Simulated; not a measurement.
`C[SiH2][O][ZnH]` + H–F → `F[SiH2][O][ZnH]` + CH₄  (ligand exchange at the Si–C bond)

Isolated molecules relaxed with PBE0-D4/def2-TZVP; ΔE leaves out vibrations. CCSD(T)/CBS adds triple-zeta CCSD(T) − MP2 to the extrapolated MP2 energy (def2 sets, frozen cores). This one scheme is used for every species. DFT in def2-TZVPP. Scalar relativity is left out up to krypton. Each species was taken in one conformer, which may not be the lowest.

```tsv
level	ΔE (kcal/mol)
LDA (SPW92)	-36.4
r2SCAN-D4	-39.9
HF/CBS(def2)	-45.5
MP2/CBS(def2)	-38.7
```

Q: What does CCSD(T)/CBS give? (Estimate.)

A: Computed: -38.8 kcal/mol. The listed levels differ from it by 2.4, -1.1, -6.7, 0.1 kcal/mol.

Largest T1 diagnostic among the species: 0.015.

Leaving LDA and LC-ωPBE aside and taking each functional with its dispersion term where it has one, the values, not all of them listed here, spread over 6.0 kcal/mol, from BHLYP-D4 to revPBE-D4. LDA lies +1.1 kcal/mol from PBE without D4. From BLYP to BHLYP (50 % exact exchange), in def2-TZVPP and without D4, ΔE moves by −1.4 kcal/mol.

CCSD(T)/CBS has its own doubt, a few kJ/mol, so smaller differences from it don't rank the levels.

Wall-clock times of runs on species here: PBE0-D4/def2-TZVP vibrational analysis (4 runs), 1.2 s to 2.3 min each. They ran on 2 threads of AMD EPYC 7R13 or AMD EPYC 9B14 (where recorded), plus one NVIDIA H100 GPU for one of the runs. Some shared hosts and GPUs; development build.
